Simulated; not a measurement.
Reactions of `C#CC(C)C`.

Isolated molecules relaxed with PBE0-D4/def2-TZVP; ΔE leaves out vibrations. CBS: MP2 limit from def2 TZ/QZ plus the TZ coupled-cluster correction, frozen cores. This one scheme is used for every species, atoms too. DFT in def2-TZVPP. No spin–orbit coupling; open shells (•) take unrestricted orbitals. Spin–orbit coupling would lower the free atoms: a little for C. Bonds to Ga are less sure, by a few kJ/mol each and by 10 to 20 or more in all where they break to atoms, as the def2 sets lack core-valence functions. Scalar relativity is left out up to krypton. One conformer a species, not always the lowest.

```json
{"reaction": "`C#CC(C)C` + CH₃OH → `C#CC(C)OC` + CH₄", "PBE0-D4 (eV)": "0.20", "CCSD/CBS(def2) (eV)": "0.24"}
{"reaction": "`C#CC(C)C` → `C#CCCC`", "PBE0-D4 (eV)": "0.02", "CCSD/CBS(def2) (eV)": "0.03"}
{"reaction": "`C#CC(C)C` → `CC=C=CC`", "PBE0-D4 (eV)": "-0.26", "CCSD/CBS(def2) (eV)": "-0.04"}
{"reaction": "`C#CC(C)C` → 5 C• + 8 H•", "PBE0-D4 (eV)": "56.55", "CCSD/CBS(def2) (eV)": "55.27"}
{"reaction": "`C#CC(C)C` → `C=C=CCC`", "PBE0-D4 (eV)": "-0.16", "CCSD/CBS(def2) (eV)": "0.03"}
{"reaction": "`C#CC(C)C` + H₂ → `C#CCC` + CH₄", "PBE0-D4 (eV)": "-0.69", "CCSD/CBS(def2) (eV)": "-0.69"}
{"reaction": "`C#CC(C)C` → `C#CCC` + `[CH2]` (triplet)", "PBE0-D4 (eV)": "4.51", "CCSD/CBS(def2) (eV)": "4.44"}
{"reaction": "`C#CC(C)C` → `C1C[C@H]2C[C@@H]12`", "PBE0-D4 (eV)": "-0.27", "CCSD/CBS(def2) (eV)": "0.12"}
{"reaction": "`C#CC(C)C` → `C=C=C(C)C`", "PBE0-D4 (eV)": "-0.29", "CCSD/CBS(def2) (eV)": "-0.08"}
{"reaction": "`C#CC(C)C` + `[OH][GaH][F]` → `CC(C)[O][GaH][F]` + `C#C`", "PBE0-D4 (eV)": "0.55", "CCSD/CBS(def2) (eV)": "0.52"}
```

**Question.** Give the CCSD(T)/CBS values in the same order. (Estimate.)

**Answer.** Computed: 0.22, 0.04, -0.04, 56.05, 0.02, -0.65, 4.56, 0.12, -0.09, 0.50 eV.

Largest T1 diagnostic: 0.015, for `[OH][GaH][F]`.

Wall-clock times of runs on species here (2 to 14 atoms): PBE0-D4/def2-TZVPP single point (15 runs), 0.05 to 4.5 s each on 2 to 4 threads, plus one NVIDIA H100 GPU for one of the runs; PBE0-D4/def2-TZVP vibrational analysis (13 runs), 0.15 s to 2.8 min each on 2 to 4 threads. They ran on various AMD EPYC and Arm Neoverse processors (where recorded). Some hosts and some GPUs were shared, so the times are rough. The program was a development build.
